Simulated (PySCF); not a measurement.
A survey of $^{17}$O NMR shifts

Non-relativistic Hamiltonian, fast rotation and ring inversion assumed for equivalent nuclei, single conformer, no solvent model. Geometry from GFN2-xTB; σ from GIAO-PBE0/pcSseg-1; PySCF 2.14.0 with density-fitted response routines.

Shieldings were converted by a linear fit to measured shifts: $^{17}$O: δ = 266.70 − 0.911σ (rms 10.7 ppm, 155 shifts, 12.2 ppm with the 3 outliers that the fit left out vs liquid water, solution or neat liquid). A few per cent of atoms miss by over 2 rms, more outside the fitted compound classes.

Q: Give the $^{17}$O shifts of `CO[Si@@H]1O[C@@H](C)[C@@H](C)O1`, `COC(=O)c1cnns1`, `C[Si@H]([SiH3])OC(=O)[SiH3]`, `COc1nnncc1F`.

A: 
```tsv
compound	environment	δ (ppm)
[CH3:1][O:2][Si@@H:3]1[O:4][C@@H:5]([CH3:6])[C@@H:7]([CH3:8])[O:9]1	O4/9: oxygen bonded to C, Si, in a 5-membered ring (×2)	32.6
[CH3:1][O:2][Si@@H:3]1[O:4][C@@H:5]([CH3:6])[C@@H:7]([CH3:8])[O:9]1	O2: oxygen bonded to C, Si	-5.3
[CH3:1][O:2][C:3](=[O:4])[c:5]1[cH:6][n:7][n:8][s:9]1	O4: ester carbonyl oxygen	344.7
[CH3:1][O:2][C:3](=[O:4])[c:5]1[cH:6][n:7][n:8][s:9]1	O2: ester alkoxy oxygen	141.1
[CH3:1][Si@H:2]([SiH3:3])[O:4][C:5](=[O:6])[SiH3:7]	O6: carbonyl oxygen	435.8
[CH3:1][Si@H:2]([SiH3:3])[O:4][C:5](=[O:6])[SiH3:7]	O4: oxygen bonded to C, Si	183.1
COc1nnncc1F	ether oxygen	66.0
```

Q: Match the shifts 371.5, 326.9, 63.5, -19.4 ppm to `C=NC(=O)/C=C\[SiH](C)C`, `C[SiH2]C/C=C/OCC#N`, `CC/C=C/CO[SiH2]C#N`, `CCNC(=O)C1=CC[SiH2]1`.

A: 371.5: C=NC(=O)/C=C\[SiH](C)C (amide-type carbonyl oxygen); 326.9: CCNC(=O)C1=CC[SiH2]1 (amide-type carbonyl oxygen); 63.5: C[SiH2]C/C=C/OCC#N (ether oxygen); -19.4: CC/C=C/CO[SiH2]C#N (oxygen bonded to C, Si).

In solution the two oxygens of a carboxylic acid give one averaged line by proton exchange, and hydrogen bonding shields acid and N–H amide carbonyl oxygens by tens of ppm; neither is in these numbers.

Timing: 8 timed runs behind this (PBE0/pcSseg-1 NMR shielding; inputs of 13 to 21 atoms) took 21 s to 1.8 min of wall time each (median 42 s), on one thread of various Arm Neoverse and Intel Xeon processors. The hosts were shared, so the times are rough.
